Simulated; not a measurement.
Isolated molecules relaxed with PBE0-D4/def2-TZVP; ΔE leaves out vibrations. CBS: MP2 limit from def2 TZ/QZ plus the TZ coupled-cluster correction, frozen cores. This one scheme is used for every species. Functionals use def2-TZVPP. For Ge outer-core shells are correlated without core-valence functions, which leaves a few kJ/mol of doubt a bond. Scalar relativity is left out up to krypton. Each species was taken in one conformer, which may not be the lowest.

Consider the ligand exchange at the Si–N bond: `CC[N]([GeH3])[SiH2]Cl` + `[NH2][AlH2]` → `[AlH2][NH][SiH2]Cl` + `CC[NH][GeH3]`.

(1) Is it downhill or uphill in electronic energy at CCSD(T)/CBS, and by how much? (Estimate.)

(2) What do these levels give: LDA (SPW92), B97M-V, r2SCAN0-D4, BHLYP-D4, CAM-B3LYP-D4, ωB97M-V, r2SCAN, CCSD(T)/def2-SVP, SCS-MP2/def2-TZVPP, CCSD/def2-TZVPP, MP2/def2-QZVPP, CCSD/CBS(def2)? (Best estimate.)

(3) What do rigid-rotor, harmonic-oscillator terms from PBE0-D4/def2-TZVP frequencies (298.15 K, 1 bar) make of the CCSD(T)/CBS value? (Best estimate.)

Largest T1 diagnostic among the species: 0.011.

Answers

(1) Computed: Uphill: ΔE = +8.7 kJ/mol.

(2) The calculation gave: LDA (SPW92) 10.4, B97M-V 5.9, r2SCAN0-D4 5.0, BHLYP-D4 8.0, CAM-B3LYP-D4 7.7, ωB97M-V 7.6, r2SCAN 3.1, CCSD(T)/def2-SVP 8.9, SCS-MP2/def2-TZVPP 7.5, CCSD/def2-TZVPP 5.9, MP2/def2-QZVPP 11.1, CCSD/CBS(def2) 6.2 kJ/mol.

(3) The calculation gave: ΔZPE = +1.2 kJ/mol, ΔH = +8.9 kJ/mol, ΔS = 11 J/(mol·K), ΔG = +5.7 kJ/mol. Modes under 50 cm⁻¹ make the entropy rough.

Leaving LDA and LC-ωPBE aside and taking each functional with its dispersion term where it has one, the values, not all of them listed here, spread over 8.9 kJ/mol, from B2PLYP to BLYP-D4. LDA lies +9.7 kJ/mol from PBE without D4. The D4 term adds +12.2 kJ/mol with B3LYP and +7.2 kJ/mol with PBE0; it sums over pairs of atoms, weighted by their polarisabilities, and B3LYP, whose exchange is more repulsive, gets the larger term.

B3LYP here is the variant with VWN-RPA as its local correlation; programs differ in this.

Wall times of runs on species here (6 to 16 atoms): BLYP-D4/def2-TZVPP single point (4 runs), 1.7 to 4.3 s each on 2 to 3 threads, plus one NVIDIA H100 GPU for one of the runs; PBE0-D4/def2-TZVP vibrational analysis (4 runs), 46 s to 2.3 min each on 2 to 3 threads, plus one NVIDIA H100 GPU for 2 of the runs. They ran on AMD EPYC 7R13 or Arm Neoverse V2 (where recorded). Some hosts and some GPUs were shared, and the program was a development build.
